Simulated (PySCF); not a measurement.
C3H14N2OSi3.
Bonds: Si1–O2, O2–Si3, Si3–C4, C4–Si5, Si5–N6, N6–C7, C7–C8, C8–N9, Si5–N9. Hydrogens: H10, H11, H12 on Si1; H13, H14 on Si3; H15, H16 on C4; H17 on Si5; H18 on N6; H19, H20 on C7; H21, H22 on C8; H23 on N9.

Computed, not measured: PBE0-D3(BJ)/def2-SVP geometry optimisation, gas phase (PySCF 2.14.0).

**Question.** What internal coordinates does the optimisation give?

**Answer.** 
| bond | length (Å) |
| --- | --- |
| Si1–O2 | 1.659 |
| O2–Si3 | 1.658 |
| Si3–C4 | 1.873 |
| C4–Si5 | 1.870 |
| Si5–N6 | 1.735 |
| N6–C7, C8–N9 | 1.456 |
| C7–C8 | 1.535 |
| Si5–N9 | 1.746 |
| Si1–H10, Si1–H11, Si1–H12 | 1.493 |
| Si3–H13, Si3–H14 | 1.495 |
| C4–H15, C4–H16 | 1.104 |
| Si5–H17 | 1.504 |
| N6–H18, N9–H23 | 1.011 |
| C7–H19 | 1.111 |
| C7–H20, C8–H21 | 1.105 |
| C8–H22 | 1.101 |

Bonds in one row agree within 0.01 Å and their mean is given. A selection of angles:
| angle | degrees |
| --- | --- |
| O2–Si1–H10 | 106.9 |
| O2–Si1–H11 | 111.6 |
| H10–Si1–H11 | 107.6 |
| H11–Si1–H12 | 110.7 |
| Si1–O2–Si3 | 143.6 |
| O2–Si3–C4 | 110.5 |
| O2–Si3–H13 | 108.4 |
| O2–Si3–H14 | 108.7 |
| C4–Si3–H13 | 109.8 |
| C4–Si3–H14 | 110.9 |
| H13–Si3–H14 | 108.4 |
| Si3–C4–Si5 | 112.5 |
| Si3–C4–H15 | 108.9 |
| Si3–C4–H16 | 108.4 |
| Si5–C4–H15 | 109.0 |
| H15–C4–H16 | 108.0 |
| C4–Si5–N6 | 114.3 |
| C4–Si5–N9 | 114.8 |
| C4–Si5–H17 | 106.7 |
| N6–Si5–N9 | 92.3 |
| N6–Si5–H17 | 117.1 |
| N9–Si5–H17 | 111.5 |
| Si5–N6–C7 | 110.8 |
| Si5–N6–H18 | 125.5 |
| C7–N6–H18 | 116.4 |
| N6–C7–C8 | 105.8 |
| N6–C7–H19 | 112.8 |
| N6–C7–H20 | 111.3 |
| C8–C7–H19 | 109.9 |
| C8–C7–H20 | 110.1 |
| H19–C7–H20 | 107.0 |
| C7–C8–N9 | 108.1 |
| C7–C8–H22 | 110.6 |
| N9–C8–H22 | 111.4 |
| Si5–N9–H23 | 123.6 |
| H23–N9–C8 | 116.3 |

Torsions: Si1–O2–Si3–C4 -7° (synperiplanar); O2–Si3–C4–Si5 -65° (synclinal); Si3–C4–Si5–N6 148° (anticlinal); C4–Si5–N6–C7 -140° (anticlinal); Si5–N6–C7–C8 35° (synclinal); N6–C7–C8–N9 -33° (synclinal); C7–C8–N9–Si5 18° (synperiplanar); C4–Si5–N9–C8 119° (anticlinal). The mirror-image conformer, all signs reversed, is as good.

Si3 (oxygen-bound silicon) is tetrahedral (angles from 108.4° to 110.9°). Si5 (SiH silicon) has angles from 92.3° to 117.1°. N6 (silicon-bound nitrogen) has angles 125.5°, 116.4° and 110.8°, sum 352.7°, 0.21 Å off the plane of its three neighbours. Si1 (oxygen-bound silicon) is tetrahedral (angles from 106.9° to 112.0°). The 5-membered ring Si5–N6–C7–C8–N9 has internal angles of 92.3° to 111.6° (sum 529°, against 540° for a flat polygon); it is puckered, 0.14 Å rms from its mean plane, widest ring torsion 35°. Of the pairs four or more bonds apart, Si1···N9 is among the closest relative to their van der Waals radii: 3.11 Å, 85 % of the sum of Bondi's values.

Point group: C1 (no symmetry element, even within 0.4 Å). Not checked by PBE0-D3(BJ)/def2-SVP frequencies. The numbers are those of one conformer.

Run time: the PBE0-D3(BJ)/def2-SVP geometry optimisation behind this (23 atoms in its input) needed 15 min of wall time on one thread (processor not recorded).
